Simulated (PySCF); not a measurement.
The aim was a calculation of C3 (SMILES [C]=C=[C]), singlet, geometry from GFN2-xTB with DF-MP2/cc-pVDZ in PySCF.

Here is a job for PySCF.
```python
from pyscf import gto, scf, mp

mol = gto.M(
    atom='''
C    -1.284376    0.093413    0.007729
C    -0.000519   -0.008575    0.008267
C     1.284894   -0.084838   -0.015995
''',
    basis='cc-pvdz',
    charge=0,
    spin=0,
    verbose=4,
)

mf = scf.RHF(mol)
mf = mf.density_fit(auxbasis='def2-universal-jkfit')
mf.kernel()

pt = mp.MP2(mf, frozen=3)
pt.kernel()
print('E(MP2) = %.10f' % pt.e_corr)
```

The log (banner, timings and long lists left out):

```
PySCF version 2.14.0

[INPUT] verbose = 4
[INPUT] num. atoms = 3
[INPUT] num. electrons = 18
[INPUT] charge = 0
[INPUT] spin (= nelec alpha-beta = 2S) = 0
[INPUT] symmetry False subgroup None
[INPUT] Mole.unit = angstrom
[INPUT] Symbol           X                Y                Z      unit          X                Y                Z       unit  Magmom
[INPUT]  1 C     -1.284376000000   0.093413000000   0.007729000000 AA   -2.427118880964   0.176524986474   0.014605693217 Bohr   0.0
[INPUT]  2 C     -0.000519000000  -0.008575000000   0.008267000000 AA   -0.000980767859  -0.016204401518   0.015622365872 Bohr   0.0
[INPUT]  3 C      1.284894000000  -0.084838000000  -0.015995000000 AA    2.428097759097  -0.160320584956  -0.030226169362 Bohr   0.0

nuclear repulsion = 36.9802019898249
number of shells = 15
number of NR pGTOs = 78
number of NR cGTOs = 42
basis = cc-pvdz
ecp = {}

******** <class 'pyscf.df.df_jk.DFRHF'> ********
method = DFRHF
initial guess = minao
damping factor = 0
level_shift factor = 0
DIIS = <class 'pyscf.scf.diis.CDIIS'>
diis_start_cycle = 1
diis_space = 8
diis_damp = 0
SCF conv_tol = 1e-09
SCF conv_tol_grad = None
SCF max_cycles = 50
direct_scf = False
Set gradient conv threshold to 3.16228e-05
Initial guess from minao.
******** <class 'pyscf.df.df.DF'> ********
auxbasis = def2-universal-jkfit
init E= -113.615088447192
  HOMO = -0.242596541064255  LUMO = -0.0756819434059738  gap/eV = 4.54198
cycle= 1 E= -113.325501039858  delta_E= 0.29  |g|= 0.313  |ddm|= 2.26
  HOMO = -0.492898789639883  LUMO = -0.0464951255721916  gap/eV = 12.14726
cycle= 2 E= -113.36192734982  delta_E= -0.0364  |g|= 0.0755  |ddm|= 0.644
  HOMO = -0.467559627747448  LUMO = -0.0097494881337522  gap/eV = 12.45765
cycle= 3 E= -113.364922259784  delta_E= -0.00299  |g|= 0.0296  |ddm|= 0.192
  HOMO = -0.46607775880354  LUMO = -0.0107914421299898  gap/eV = 12.38897
cycle= 4 E= -113.36528594537  delta_E= -0.000364  |g|= 0.00781  |ddm|= 0.0627
  HOMO = -0.469240073223779  LUMO = -0.0120864481938931  gap/eV = 12.43978
cycle= 5 E= -113.365311648893  delta_E= -2.57e-05  |g|= 0.00208  |ddm|= 0.0136
  HOMO = -0.468932933761676  LUMO = -0.0117875311766918  gap/eV = 12.43956
cycle= 6 E= -113.365313382493  delta_E= -1.73e-06  |g|= 0.000324  |ddm|= 0.00667
  HOMO = -0.468933088939835  LUMO = -0.0117830701906469  gap/eV = 12.43969
cycle= 7 E= -113.365313451764  delta_E= -6.93e-08  |g|= 9.83e-05  |ddm|= 0.000573
  HOMO = -0.468932298094438  LUMO = -0.0117823432259107  gap/eV = 12.43968
cycle= 8 E= -113.365313467365  delta_E= -1.56e-08  |g|= 4.5e-05  |ddm|= 0.000268
  HOMO = -0.468933418925821  LUMO = -0.0117829851720305  gap/eV = 12.43970
cycle= 9 E= -113.365313471454  delta_E= -4.09e-09  |g|= 8.3e-06  |ddm|= 0.00019
  HOMO = -0.46893324504377  LUMO = -0.0117831340475601  gap/eV = 12.43969
cycle= 10 E= -113.365313471553  delta_E= -9.94e-11  |g|= 2.95e-06  |ddm|= 3.03e-05
  HOMO = -0.468933047557788  LUMO = -0.0117830033879507  gap/eV = 12.43969
Extra cycle  E= -113.365313471555  delta_E= -1.71e-12  |g|= 2.55e-06  |ddm|= 7.76e-06
converged SCF energy = -113.365313471555

******** <class 'pyscf.mp.dfmp2.DFRMP2'> ********
nocc = 6, nmo = 39
frozen orbitals 3
E(DFRMP2) = -113.696245957599  E_corr = -0.330932486043877
E(SCS-DFRMP2) = -113.690010036621  E_corr = -0.324696565066363
E_corr(same-spin) = -0.0835643286764886
E_corr(oppo-spin) = -0.247368157367389
E(MP2) = -0.3309324860
```

What went wrong, and how is it mended?

pt.e_corr was printed as the total energy. The run ends without an error and prints the correlation energy, -0.33093 Eh, under the name of the total, which is -113.69625 Eh. Mend: pt.e_tot.
```diff
 pt.kernel()
-print('E(MP2) = %.10f' % pt.e_corr)
+print('E(MP2) = %.10f' % pt.e_tot)
```
